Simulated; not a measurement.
Question: Isoelectronic series with 49 electrons, each ion in its NIST ground configuration. All-electron calculation, scalar-relativistic Kohn-Sham, BLYP, spin-polarised, spherical densities, finite nucleus; open shells are filled with parallel spins first (spin-orbit coupling, left out, can overturn this in heavy ions); Fermi nuclear charge, rms radius of each element as measured or else 0.836 A^(1/3) + 0.57 fm. Program: a radial shooting solver on a logarithmic mesh with Libxc functionals. Total energies (hartree) and mean radii <r> (bohr):

ion        configuration  E (hartree)   4f up  4d down   4d up
Pm12+  [Kr] 4d10 4f1 5s2   -9980.7425  0.7270   0.6565  0.6562
Gd15+      [Kr] 4d10 4f3  -11200.4211  0.6466   0.6044  0.6038
Ho18+      [Kr] 4d10 4f3  -12502.3513  0.5690   0.5529  0.5522
Yb21+      [Kr] 4d10 4f3  -13887.3361  0.5107   0.5098  0.5091
Ta24+      [Kr] 4d10 4f3  -15357.5544  0.4647   0.4730  0.4723
Os27+      [Kr] 4d10 4f3  -16915.3274  0.4272   0.4412  0.4406
Au30+      [Kr] 4d10 4f3  -18563.3546  0.3958   0.4135  0.4129
Pb33+      [Kr] 4d10 4f3  -20304.5002  0.3691   0.3891  0.3885
At36+      [Kr] 4d10 4f3  -22142.1565  0.3460   0.3674  0.3669
Ra39+      [Kr] 4d10 4f3  -24079.5674  0.3257   0.3480  0.3475
Pa42+      [Kr] 4d10 4f3  -26121.8628  0.3079   0.3305  0.3301
Bk48+      [Kr] 4d10 4f3  -30538.2945  0.2776   0.3002  0.2999
Fm51+      [Kr] 4d10 4f3  -32923.9243  0.2647   0.2870  0.2867
Lr54+      [Kr] 4d10 4f3  -35436.8696  0.2529   0.2749  0.2746

Estimate the row of Pu45+ ([Kr] 4d10 4f3).

Answer: E (hartree) -28272.1933; 4f up 0.2919; 4d down 0.3146; 4d up 0.3143.

Run times: 15 timed runs behind this took 0.2 to 0.31 s of wall time each (median 0.28 s), on one thread (processor not recorded).
